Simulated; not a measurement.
The numbers below are computed, except where a source is named.
These are the eigenvalues of the occupied orbitals of an atom or ion with whole-number occupations (eV). Code: a radial shooting solver on a logarithmic mesh with Libxc functionals. Model: scalar-relativistic Kohn-Sham, Slater X-alpha with alpha = 0.876, spin-unpolarised, spherical densities, point nucleus.

| orbital | eigenvalue |
|---|---|
| 1s | -125916.6 |
| 2s | -23889.14 |
| 2p | -19613.53 |
| 3s | -6109.125 |
| 3p | -4931.179 |
| 3d | -3965.157 |
| 4s | -1592.049 |
| 4p | -1207.131 |
| 4d | -839.0936 |
| 4f | -455.0387 |
| 5s | -359.7934 |
| 5p | -238.1825 |
| 5d | -115.4064 |
| 6s | -52.9295 |
| 6p | -24.3318 |
| 5f | -4.7533 |
| 7s | -4.1885 |

Which element is it, and in what charge state? The configuration may be excited.

Answer. Z = 95, americium, charge 0: Am in [Rn] 5f7 7s2. The list shows which subshells hold electrons but not how many an open one holds; the 1s level, -4627.4 hartree, gives Z - s = 96.2 by -(Z - s)^2/2, which with screening and relativity narrows Z to a few neighbours, and the depths of the outer levels then fix element, charge and occupations together.

Run time: the run behind this took 0.25 s on one thread (processor not recorded).
